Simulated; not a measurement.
Reactions of C$_{3}$H$_{8}$OS (`COCCS`).

Isolated molecules relaxed with PBE0-D4/def2-TZVP; ΔE leaves out vibrations. CCSD(T)/CBS adds triple-zeta CCSD(T) − MP2 to the extrapolated MP2 energy (def2 sets, frozen cores). This one scheme is used for every species, atoms too. For atomizations the MP2-based limit and the directly extrapolated one differ by several kJ/mol either way, and by 10 to 25 for some Ge, Se and Sn compounds, so smaller differences from it don't rank the levels. DFT in def2-TZVPP. Open shells (•) are unrestricted, without spin–orbit coupling. Spin–orbit coupling would lower the free atoms: a little for C, O, S. Each species was taken in one conformer, which may not be the lowest.

```csv
reaction,B2PLYP (kJ/mol),MP2/CBS(def2) (kJ/mol),CCSD(T)/CBS(def2) (kJ/mol)
`COCCS` + `BO` → `BOCCS` + CH₃OH,14,15,13
`COCCS` + `BS` → `BSCS` + dimethyl ether,23,22,25
`COCCS` → `CCC(O)S`,-45,-57,-52
`COCCS` → 3 C• + 8 H• + O• + S•,4771,4887,4828
`COCCS` → `COC(C)S`,-14,-17,-15
```

Largest T1 diagnostic: 0.015, for `BS`.

Wall times of runs on species here: PBE0-D4/def2-TZVP vibrational analysis (8 runs), 8 s to 2.9 min each. They ran on 2 to 4 threads of various AMD EPYC, Arm Neoverse and Intel Xeon processors (where recorded). Some shared hosts; development build.
